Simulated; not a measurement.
`C[Se][BH][AlH2]` + `CO[SiH3]` → `CO[SiH2][BH][AlH2]` + `C[SeH]`  (formal exchange of groups at a B–Se bond)

Calculated with an electronic-structure code (gas phase, PBE0-D4/def2-TZVP geometries, no zero-point term in ΔE). CCSD(T)/CBS adds triple-zeta CCSD(T) − MP2 to the extrapolated MP2 energy (def2 sets, frozen cores). Functionals use def2-TZVPP. B3LYP here is the variant with VWN-RPA as its local correlation; programs differ in this. For Se outer-core shells are correlated without core-valence functions, which leaves a few kJ/mol of doubt a bond. Scalar relativity is left out up to krypton. One conformer a species, not always the lowest.

| level | ΔE (kJ/mol) |
| --- | --- |
| B3LYP-D4 | 118.9 |
| ωB97M-V | 119.2 |
| B2PLYP | 123.5 |
| PBE | 117.1 |
| PBE0 | 116.7 |
| HF/def2-TZVPP | 109.8 |
| MP2/def2-TZVPP | 135.2 |
| MP2/CBS(def2) | 135.7 |

What does CCSD(T)/CBS give? (Estimate.)

Computed: +124.5 kJ/mol. The listed levels differ from it by -5.6, -5.3, -1.0, -7.4, -7.8, -14.7, 10.7, 11.2 kJ/mol.

Largest T1 diagnostic among the species: 0.014.

In def2-TZVPP, CCSD(T) changes the Hartree–Fock value by +14.2 kJ/mol (the triples alone add +4.7 kJ/mol) and MP2 changes it by +25.4 kJ/mol.

CCSD(T)/CBS has its own doubt, a few kJ/mol and more with outer-core shells, so smaller differences from it don't rank the levels.

Wall times of runs on species here (6 to 13 atoms): PBE0-D4/def2-TZVPP single point (4 runs), 1.5 to 3.7 s each on 2 to 4 threads; PBE0-D4/def2-TZVP vibrational analysis (2 runs), 43 to 80 s each on 2 threads. They ran on Arm Neoverse V1 or Intel Xeon 6975P-C (where recorded). Some hosts were shared with other jobs. The program was a development build.
